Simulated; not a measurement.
Ionisation ladder of radium, from Ra III to Ra XXIV. Each ion is in the ground configuration listed by NIST, and IE = E(next ion) - E(this ion). Calculated with a radial shooting solver on a logarithmic mesh with Libxc functionals: scalar-relativistic Kohn-Sham, SCAN, spin-polarised, spherical densities, finite nucleus; open shells are filled with parallel spins first (spin-orbit coupling, left out, can overturn this in heavy ions); meta-GGA in the generalised Kohn-Sham scheme; Fermi nuclear charge, rms radius 5.7211 fm.

| species | configuration | E (hartree) | IE, Delta-SCF (eV) | -e(HOMO) (eV) | HOMO | <r> HOMO (bohr) | IE, NIST (eV) | kind | error (eV) |
|---|---|---|---|---|---|---|---|---|---|
| Ra III | [Rn] | -24966.2209 | 33.974 | 29.145 | 6p | 2.05 | 31 | theory | +2.974 |
| Ra IV | [Hg] 6p5 | -24964.9723 | 43.803 | 38.884 | 6p down | 1.99 | 41 | theory | +2.803 |
| Ra V | [Hg] 6p4 | -24963.3626 | 54.101 | 48.950 | 6p down | 1.94 | 53 | theory | +1.201 |
| Ra VI | [Hg] 6p3 | -24961.3744 | 68.837 | 63.245 | 6p up | 1.88 | 64 | theory | +4.837 |
| Ra VII | [Hg] 6p2 | -24958.8447 | 80.056 | 74.523 | 6p up | 1.83 | 82 | theory | -1.944 |
| Ra VIII | [Hg] 6p1 | -24955.9027 | 91.514 | 85.762 | 6p up | 1.80 | 97 | theory | -5.486 |
| Ra IX | [Hg] | -24952.5397 | 127.16 | 121.06 | 6s | 1.53 | 124 | theory | +3.2 |
| Ra X | [Xe] 4f14 5d10 6s1 | -24947.8667 | 142.52 | 136.23 | 6s up | 1.51 | 140 | theory | +2.5 |
| Ra XI | [Xe] 4f14 5d10 | -24942.6290 | 209.25 | 198.48 | 5d | 0.958 | 205 | theory | +4.3 |
| Ra XII | [Xe] 4f14 5d9 | -24934.9394 | 231.28 | 220.32 | 5d down | 0.943 | 227 | theory | +4.3 |
| Ra XIII | [Xe] 4f14 5d8 | -24926.4401 | 253.71 | 242.57 | 5d down | 0.930 | 250 | theory | +3.7 |
| Ra XIV | [Xe] 4f14 5d7 | -24917.1165 | 276.46 | 265.19 | 5d down | 0.917 | 274 | theory | +2.5 |
| Ra XV | [Xe] 4f14 5d6 | -24906.9566 | 299.41 | 288.10 | 5d down | 0.904 | 299 | theory | +0.4 |
| Ra XVI | [Xe] 4f14 5d5 | -24895.9534 | 331.86 | 319.88 | 5d up | 0.892 | 324 | theory | +7.9 |
| Ra XVII | [Xe] 4f14 5d4 | -24883.7578 | 356.42 | 344.29 | 5d up | 0.881 | 356 | theory | +0.4 |
| Ra XVIII | [Xe] 4f14 5d3 | -24870.6597 | 381.27 | 369.01 | 5d up | 0.870 | 382 | theory | -0.7 |
| Ra XIX | [Xe] 4f14 5d2 | -24856.6483 | 406.41 | 394.03 | 5d up | 0.860 | 409 | theory | -2.6 |
| Ra XX | [Xe] 4f14 5d1 | -24841.7129 | 431.70 | 419.30 | 5d up | 0.849 | 435 | theory | -3.3 |
| Ra XXI | [Xe] 4f14 | -24825.8483 | 565.97 | 552.50 | 5p | 0.760 | 570 | theory | -4.0 |
| Ra XXII | [Kr] 4d10 4f14 5s2 5p5 | -24805.0494 | 594.24 | 580.21 | 5p down | 0.754 | 600 | theory | -5.8 |
| Ra XXIII | [Kr] 4d10 4f14 5s2 5p4 | -24783.2113 | 622.54 | 609.49 | 5p down | 0.746 | 630 | theory | -7.5 |
| Ra XXIV | [Kr] 4d10 4f14 5s2 5p3 | -24760.3334 | 659.84 | 645.93 | 5p up | 0.741 | 660 | theory | -0.2 |

Reference values: NIST Atomic Spectra Database (exp. = measured, semi-emp. = semi-empirical, theory = theoretical value adopted there). Errors are taken from the NIST values before rounding. The ionisation energy per charge of the ion left behind rises most, in proportion, at Ra XI ([Xe] 4f14 5d10), from 14.252 to 19.022 eV. Open shells are spherical and high-spin; term and fine-structure splittings are not resolved. Spin-orbit splitting is averaged out at the scalar-relativistic level.

Run times: 23 timed runs behind this took 0.22 to 0.36 s of wall time each (median 0.24 s), on one thread (processor not recorded).
